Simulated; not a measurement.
# Nudged elastic band run: BGaH6OSi

Input:

```yaml
crystal:
  periodic: [false, false, false]
  atoms:
    - { symbol: B, position_ang: [-0.87552, 1.658102, -1.647645] }
    - { symbol: O, position_ang: [-0.272629, 0.567917, -1.194452] }
    - { symbol: Ga, position_ang: [0.53184, -0.886118, -0.552958] }
    - { symbol: Si, position_ang: [0.467036, -0.967271, 1.815116] }
    - { symbol: H, position_ang: [-0.224102, 2.689527, -1.802567] }
    - { symbol: H, position_ang: [-2.077475, 1.621797, -1.905018] }
    - { symbol: H, position_ang: [1.094856, -1.765384, -1.714557] }
    - { symbol: H, position_ang: [1.013834, -2.272935, 2.32791] }
    - { symbol: H, position_ang: [-0.951808, -0.805304, 2.295005] }
    - { symbol: H, position_ang: [1.293978, 0.159668, 2.379165] }
basis:
  gaussian: { orbitals: def2-SVP }
hamiltonian:
  xc: lda
neb:
  order_check: false
  images: 7
  f_tol: 0.05
  max_iterations: 60
  final_atoms:
    - { symbol: B, position_ang: [-0.63213464, 1.09577619, -1.24965068] }
    - { symbol: O, position_ang: [-0.11179213, -0.09715614, -1.63966559] }
    - { symbol: Ga, position_ang: [1.08970536, -1.80325554, -0.58288116] }
    - { symbol: Si, position_ang: [0.46805177, -0.70896867, 1.64504752] }
    - { symbol: H, position_ang: [-0.64936151, 1.30551806, -0.05253996] }
    - { symbol: H, position_ang: [-1.03726452, 1.87009316, -2.10078332] }
    - { symbol: H, position_ang: [-0.09480019, -0.26285564, -2.60455179] }
    - { symbol: H, position_ang: [0.92536761, -1.54513178, 2.82698778] }
    - { symbol: H, position_ang: [-1.02459441, -0.5196014, 1.86161259] }
    - { symbol: H, position_ang: [1.06683265, 0.66558079, 1.89642361] }
  initial_path:
    images:
      - { positions_ang: [[-0.87552, 1.658102, -1.647645], [-0.272629, 0.567917, -1.194452], [0.53184, -0.886118, -0.552958], [0.467036, -0.967271, 1.815116], [-0.224102, 2.689527, -1.802567], [-2.077475, 1.621797, -1.905018], [1.094856, -1.765384, -1.714557], [1.013834, -2.272935, 2.32791], [-0.951808, -0.805304, 2.295005], [1.293978, 0.159668, 2.379165]] }
      - { positions_ang: [[-0.84588189, 1.60864844, -1.66708648], [-0.24449945, 0.52133723, -1.20365226], [0.55467564, -0.92164396, -0.54734511], [0.47625048, -0.98139398, 1.82972264], [-0.20238201, 2.63030175, -1.82477125], [-2.03549043, 1.57401418, -1.9245733], [0.92717006, -1.48254255, -1.71623187], [1.01466036, -2.27199782, 2.36348776], [-0.9379807, -0.81954212, 2.29843712], [1.29348794, 0.14281783, 2.39201175]] }
      - { positions_ang: [[-0.81624377, 1.55919488, -1.68652796], [-0.21636991, 0.47475746, -1.21285251], [0.57751127, -0.95716991, -0.54173222], [0.48546497, -0.99551697, 1.84432928], [-0.18066202, 2.57107649, -1.84697549], [-1.99350586, 1.52623137, -1.94412861], [0.75948412, -1.19970109, -1.71790673], [1.01548673, -2.27106064, 2.39906552], [-0.92415341, -0.83378024, 2.30186923], [1.29299788, 0.12596766, 2.40485849]] }
      - { positions_ang: [[-0.78660566, 1.50974132, -1.70596944], [-0.18824036, 0.42817768, -1.22205277], [0.60034691, -0.99269587, -0.53611933], [0.49467945, -1.00963995, 1.85893592], [-0.15894203, 2.51185124, -1.86917974], [-1.95152129, 1.47844855, -1.96368391], [0.59179818, -0.91685964, -1.7195816], [1.01631309, -2.27012346, 2.43464328], [-0.91032611, -0.84801836, 2.30530135], [1.29250782, 0.10911748, 2.41770524]] }
      - { positions_ang: [[-0.75696755, 1.46028776, -1.72541092], [-0.16011081, 0.38159791, -1.23125302], [0.62318254, -1.02822183, -0.53050644], [0.50389394, -1.02376293, 1.87354256], [-0.13722203, 2.45262598, -1.89138399], [-1.90953672, 1.43066574, -1.98323922], [0.42411224, -0.63401818, -1.72125646], [1.01713945, -2.26918628, 2.47022103], [-0.89649881, -0.86225648, 2.30873346], [1.29201776, 0.09226731, 2.43055199]] }
      - { positions_ang: [[-0.72575932, 1.36915987, -1.60647086], [-0.14803114, 0.2619094, -1.33335616], [0.73981325, -1.22198026, -0.54360012], [0.4949334, -0.94506437, 1.8164188], [-0.2652569, 2.165849, -1.43167298], [-1.69146867, 1.54052259, -2.01262524], [0.29438413, -0.54122755, -1.94208029], [0.99419649, -2.08817266, 2.55941272], [-0.92852271, -0.77659271, 2.19695324], [1.23572148, 0.23559568, 2.29701989]] }
      - { positions_ang: [[-0.69455109, 1.27803197, -1.4875308], [-0.13595147, 0.14222088, -1.43545931], [0.85644395, -1.41573869, -0.5566938], [0.48597285, -0.8663658, 1.75929504], [-0.39329177, 1.87907202, -0.97196197], [-1.47340062, 1.65037945, -2.04201127], [0.16465602, -0.44843691, -2.16290413], [0.97125353, -1.90715903, 2.64860441], [-0.96054661, -0.69092894, 2.08517303], [1.17942521, 0.37892405, 2.1634878]] }
      - { positions_ang: [[-0.66334286, 1.18690408, -1.36859074], [-0.1238718, 0.02253237, -1.53756245], [0.97307465, -1.60949711, -0.56978748], [0.47701231, -0.78766724, 1.70217128], [-0.52132664, 1.59229504, -0.51225097], [-1.25533257, 1.7602363, -2.07139729], [0.03492792, -0.35564628, -2.38372796], [0.94831057, -1.72614541, 2.73779609], [-0.99257051, -0.60526517, 1.97339281], [1.12312893, 0.52225242, 2.0299557]] }
      - { positions_ang: [[-0.63213464, 1.09577619, -1.24965068], [-0.11179213, -0.09715614, -1.63966559], [1.08970536, -1.80325554, -0.58288116], [0.46805177, -0.70896867, 1.64504752], [-0.64936151, 1.30551806, -0.05253996], [-1.03726452, 1.87009316, -2.10078332], [-0.09480019, -0.26285564, -2.60455179], [0.92536761, -1.54513178, 2.82698778], [-1.02459441, -0.5196014, 1.86161259], [1.06683265, 0.66558079, 1.89642361]] }
```

Run as:

```bash
$ dft run input.yaml --threads 2 --pin off --max-ram 3072MiB --backend cpu --events-out ev --progress --plain --runs-dir out
```

Output, in part (warnings, iteration lines, the closing report on the highest movable image, with atoms numbered from 0):

```
NEB end point (image 0): max|allowed force component| = 1.066e-2 eV/Å (the criterion of neb.relax_end_points is 1.000e-2)
NEB end point (image 8): max|allowed force component| = 1.604e-2 eV/Å (the criterion of neb.relax_end_points is 1.000e-2)
NEB iter   1: max|band force component| = 1.613e1 eV/Å  barrier→ = 5.9908 eV  barrier← = 4.8332 eV  Δτ_max = 0.2000 Å  (244 SCF iters)
NEB iter   2: max|band force component| = 4.887e0 eV/Å  barrier→ = 2.8165 eV  barrier← = 1.6589 eV  Δτ_max = 0.1969 Å  (228 SCF iters)
NEB iter   3: max|band force component| = 2.058e0 eV/Å  barrier→ = 2.2052 eV  barrier← = 1.0476 eV  Δτ_max = 0.1988 Å  (224 SCF iters)
NEB iter   4: max|band force component| = 1.593e0 eV/Å  barrier→ = 2.1874 eV  barrier← = 1.0299 eV  Δτ_max = 0.2000 Å  (209 SCF iters)
NEB iter   5: max|band force component| = 9.137e-1 eV/Å  barrier→ = 2.2055 eV  barrier← = 1.0479 eV  Δτ_max = 0.1999 Å  (210 SCF iters)
NEB iter   6: max|band force component| = 1.076e0 eV/Å  barrier→ = 2.1576 eV  barrier← = 1.0001 eV  Δτ_max = 0.0997 Å  (205 SCF iters)
NEB iter   7: max|band force component| = 9.379e-1 eV/Å  barrier→ = 1.9790 eV  barrier← = 0.8214 eV  Δτ_max = 0.1001 Å  (198 SCF iters)
NEB iter   8: max|band force component| = 1.082e0 eV/Å  barrier→ = 1.8144 eV  barrier← = 0.6568 eV  CI = image 4  Δτ_max = 0.0999 Å  (198 SCF iters)
NEB iter   9: max|band force component| = 7.858e-1 eV/Å  barrier→ = 1.9700 eV  barrier← = 0.8125 eV  CI = image 4  Δτ_max = 0.1287 Å  (196 SCF iters)
NEB iter  10: max|band force component| = 8.906e-1 eV/Å  barrier→ = 2.1837 eV  barrier← = 1.0262 eV  CI = image 4  Δτ_max = 0.0647 Å  (201 SCF iters)
NEB iter  11: max|band force component| = 8.665e-1 eV/Å  barrier→ = 2.1813 eV  barrier← = 1.0237 eV  CI = image 4  Δτ_max = 0.0659 Å  (196 SCF iters)
NEB iter  12: max|band force component| = 6.772e-1 eV/Å  barrier→ = 2.1585 eV  barrier← = 1.0010 eV  CI = image 4  Δτ_max = 0.0649 Å  (197 SCF iters)
NEB iter  13: max|band force component| = 1.783e-1 eV/Å  barrier→ = 2.1338 eV  barrier← = 0.9763 eV  CI = image 4  Δτ_max = 0.0618 Å  (197 SCF iters)
NEB iter  14: max|band force component| = 2.262e-1 eV/Å  barrier→ = 2.1287 eV  barrier← = 0.9712 eV  CI = image 4  Δτ_max = 0.0308 Å  (200 SCF iters)
NEB iter  15: max|band force component| = 8.002e-2 eV/Å  barrier→ = 2.1274 eV  barrier← = 0.9699 eV  CI = image 4  Δτ_max = 0.0616 Å  (200 SCF iters)
NEB iter  16: max|band force component| = 6.266e-2 eV/Å  barrier→ = 2.1257 eV  barrier← = 0.9681 eV  CI = image 4  Δτ_max = 0.0582 Å  (197 SCF iters)
NEB iter  17: max|band force component| = 3.563e-2 eV/Å  barrier→ = 2.1240 eV  barrier← = 0.9665 eV  CI = image 4  Δτ_max = 0.0616 Å  (197 SCF iters)
NEB iter  18: max|band force component| = 2.496e-1 eV/Å  barrier→ = 2.1269 eV  barrier← = 0.9693 eV  CI = image 4  Δτ_max = 0.0309 Å  (29 SCF iters)
NEB iter  19: max|band force component| = 9.542e-2 eV/Å  barrier→ = 2.1218 eV  barrier← = 0.9643 eV  CI = image 4  Δτ_max = 0.0620 Å  (199 SCF iters)
NEB iter  20: max|band force component| = 4.372e-1 eV/Å  barrier→ = 2.1212 eV  barrier← = 0.9637 eV  CI = image 4  Δτ_max = 0.0310 Å  (195 SCF iters)
NEB iter  21: max|band force component| = 1.362e-1 eV/Å  barrier→ = 2.1216 eV  barrier← = 0.9641 eV  CI = image 4  Δτ_max = 0.0620 Å  (198 SCF iters)
NEB iter  22: max|band force component| = 4.899e-2 eV/Å  barrier→ = 2.1215 eV  barrier← = 0.9640 eV  CI = image 4  Δτ_max = 0.0000 Å  (394 SCF iters)
Total energy: -62926.50805999 eV, -2312.5065180856 hartree
Atom 0 at    -0.757517     1.548003    -1.774591 Å, force     0.002170     0.009277     0.007285 eV/Å
Atom 1 at    -0.266961     0.401523    -1.288783 Å, force    -0.005070    -0.007281    -0.009163 eV/Å
Atom 2 at     0.555259    -1.281289    -0.465891 Å, force     0.005218    -0.007487     0.005892 eV/Å
Atom 3 at     0.607283    -1.046341     1.971328 Å, force    -0.000452     0.003425     0.000484 eV/Å
Atom 4 at    -0.570319     2.582720    -1.139308 Å, force    -0.002478    -0.000883     0.003080 eV/Å
Atom 5 at    -1.371416     1.545585    -2.837097 Å, force     0.001265     0.002874     0.001831 eV/Å
Atom 6 at    -0.026955    -0.793735    -1.954967 Å, force     0.000709    -0.006040    -0.009118 eV/Å
Atom 7 at     1.204994    -2.260293     2.637959 Å, force    -0.000800     0.002790    -0.002977 eV/Å
Atom 8 at    -0.797432    -0.859723     2.493854 Å, force     0.000311     0.002774     0.001300 eV/Å
Atom 9 at     1.423074     0.163549     2.357494 Å, force    -0.000873     0.000552     0.001385 eV/Å
Dipole moment:     0.132570    -0.291181     0.125316 e Å
```

It converged. The band force fell under the threshold earlier too, but the program's further tests of the path sent the band on. Neighbouring images differ by up to 1.2 eV, so the band resolves the path poorly. A vibrational analysis at the climbing image gives one clearly imaginary mode, 1167i cm⁻¹: a first-order saddle point. The orbitals stay closed-shell, which can raise the energy where a bond breaks towards radicals; this wasn't checked here.

Final band (atoms are numbered from 1 in the order of the input):

```json
{"image": "0", "path coordinate (Å)": "0.00", "energy (eV)": "0.00", "O2–Ga3 (Å)": "1.78", "Ga3–H7 (Å)": "1.56", "O2–H7 (Å)": "2.75"}
{"image": "1", "path coordinate (Å)": "0.71", "energy (eV)": "0.05", "O2–Ga3 (Å)": "1.79", "Ga3–H7 (Å)": "1.56", "O2–H7 (Å)": "2.75"}
{"image": "2", "path coordinate (Å)": "1.41", "energy (eV)": "0.16", "O2–Ga3 (Å)": "1.79", "Ga3–H7 (Å)": "1.56", "O2–H7 (Å)": "2.72"}
{"image": "3", "path coordinate (Å)": "2.12", "energy (eV)": "0.90", "O2–Ga3 (Å)": "1.82", "Ga3–H7 (Å)": "1.55", "O2–H7 (Å)": "2.13"}
{"image": "4", "path coordinate (Å)": "2.82", "energy (eV)": "2.12", "O2–Ga3 (Å)": "2.05", "Ga3–H7 (Å)": "1.67", "O2–H7 (Å)": "1.39"}
{"image": "5", "path coordinate (Å)": "3.62", "energy (eV)": "1.33", "O2–Ga3 (Å)": "2.39", "Ga3–H7 (Å)": "2.38", "O2–H7 (Å)": "0.99"}
{"image": "6", "path coordinate (Å)": "4.42", "energy (eV)": "1.25", "O2–Ga3 (Å)": "2.39", "Ga3–H7 (Å)": "2.62", "O2–H7 (Å)": "0.98"}
{"image": "7", "path coordinate (Å)": "5.21", "energy (eV)": "1.19", "O2–Ga3 (Å)": "2.35", "Ga3–H7 (Å)": "2.72", "O2–H7 (Å)": "0.98"}
{"image": "8", "path coordinate (Å)": "6.01", "energy (eV)": "1.16", "O2–Ga3 (Å)": "2.34", "Ga3–H7 (Å)": "2.80", "O2–H7 (Å)": "0.98"}
```

The run took 96 s on 2 threads of Intel(R) Xeon(R) 6975P-C (Granite Rapids) (shared host), peak memory 0.17 GiB.
